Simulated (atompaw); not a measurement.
# Pseudopotential generation for Bi: PAW (atompaw), PBE, scalar-relativistic.

bismuth, PAW, made with atompaw 4.2.0.5 (PBE, scalar-relativistic). Core [Xe], reference 4f14 5d10 6s2 6p2 (charge +1). Waves: 6s (bound): rc 1.05 bohr; 6s channel at 2.4 Ry: rc 1.05 bohr; 6p (bound): rc 2.45 bohr; 6p channel at 1.35 Ry: rc 2.45 bohr; 5d (bound): rc 2.45 bohr; 5d channel at -2.25 Ry: rc 1.45 bohr; 4f (bound): rc 0.85 bohr; 4f channel at -10.85 Ry: rc 0.85 bohr. Local part: troulliermartins scheme with l = 4 at 0 Ry, radius 1.80 bohr. Core correction: smooth core density matched at 2.35 bohr. Augmentation charge: sinc compensation charge, radius 2.40 bohr; PAW radius 2.45 bohr; waves and projectors: custom rrkj gramschmidtortho.

(1) Is a potential produced?

## Answers

(1) No. atompaw 4.2.0.5 stopped with "atompaw: The overlap operator has at least one negative eigenvalue!": the overlap operator built from these waves and projectors is not positive definite.

Run time: the atompaw run behind this lasted 4.8 s of wall time on one thread (processor not recorded).
